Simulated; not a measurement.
Trial structure: C2H3O2 (charge -1), drawn as CO[C-]=O.

```xyz
7

O      0.3677    -0.6756    -0.5975
C      1.6776    -0.2847    -0.3113
O      1.9189     0.6563     0.4915
C     -0.7640    -0.0455    -0.0094
H     -0.7829     1.0317    -0.2794
H     -0.7291    -0.1549     1.0953
H     -1.6882    -0.5274    -0.3892
```
Charge -1, spin multiplicity 1.

Describe the outcome of relaxing it with PBE0-D3(BJ)/def2-TZVPD, restricted.

After 8 energy evaluations the energy has fallen by 5.59 kcal/mol and the intended bonds are there. The end point (Cs): minimum.

Final geometry:
```xyz
7

O      0.3357    -0.7322    -0.6450
C      1.7143    -0.2710    -0.3009
O      1.7145     0.6485     0.4925
C     -0.7165    -0.0506    -0.0156
H     -0.7199     1.0236    -0.2519
H     -0.6681    -0.1267     1.0806
H     -1.6600    -0.4917    -0.3597
```

Another start of this set ends 55.1 kcal/mol lower at this level (CC(=O)[O-]; C1). Bonds are judged by distance (1.2 times the sum of covalent radii, 1.32 for bridging hydrogen, 1.5 where pieces are held stiffly; atoms across a flat four-ring of two O, N, S or halogen bridges, and doubly bridged s-block atoms, are not joined).
